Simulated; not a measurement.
Reactions of C3H6Ge (`C#[C][GeH2][CH3]`).

Computed with an electronic-structure code on PBE0-D4/def2-TZVP structures; ΔE is electronic, products minus reactants. CCSD(T)/CBS is the MP2 limit (def2-TZVPP, def2-QZVPP) plus CCSD(T) − MP2 in def2-TZVPP, frozen cores. This one scheme is used for every species. Elements past krypton have def2 core potentials. For Ga, Ge, In, Se outer-core shells are correlated without core-valence functions, which leaves a few kJ/mol of doubt a bond. Scalar relativity is left out up to krypton. One conformer a species, not always the lowest.

**Question.** Order these by ΔE at CCSD(T)/CBS, lowest first. (An estimate is asked.)
A. `C#[C][GeH2][CH3]` + `[NH2][GaH][CH]=O` → `C#[C][GeH2][GaH][NH2]` + acetaldehyde
B. `C#[C][GeH2][CH3]` + `F[SiH](F)[SeH]` → `C#[C][GeH2][F]` + `C[SiH](F)[SeH]`
C. `C#[C][GeH2][CH3]` + `B[O][GeH3]` → `B[O][GeH2][CH3]` + `C#[C][GeH3]`
D. `C#[C][GeH2][CH3]` + `CCCC(=O)O` → `[CH3][GeH2][C](=O)O` + `C#CCCC`
E. `C#[C][GeH2][CH3]` + `N=CO` → `[CH3][GeH2]/[N]=C\O` + acetylene
F. `C#[C][GeH2][CH3]` + `OC=S` → `[CH3][GeH2][O]C=S` + acetylene
G. `C#[C][GeH2][CH3]` + `C[O][In]([CH3])[NH2]` → `C#[C][GeH]([CH3])[CH3]` + `[CH3][In]([NH2])[OH]`
H. `C#[C][GeH2][CH3]` + H₂O → `C#[C][GeH2][OH]` + CH₄

**Answer.** G (-97.6 kJ/mol), A (-62.6 kJ/mol), H (-31.4 kJ/mol), F (-18.0 kJ/mol), C (-4.7 kJ/mol), E (+21.9 kJ/mol), D (+45.6 kJ/mol), B (+75.2 kJ/mol).

Largest T1 diagnostic: 0.018, for `OC=S`.

Wall times of runs on species here (3 to 14 atoms): PBE0-D4/def2-TZVPP single point (24 runs), 0.2 to 9 s each on 2 to 4 threads, plus one NVIDIA H100 GPU for 4 of the runs; PBE0-D4/def2-TZVP vibrational analysis (17 runs), 0.8 s to 2.6 min each on 2 to 4 threads, plus one NVIDIA H100 GPU for one of the runs. They ran on various AMD EPYC, Arm Neoverse and Intel Xeon processors (where recorded). Some hosts and some GPUs were shared, and the program was a development build.
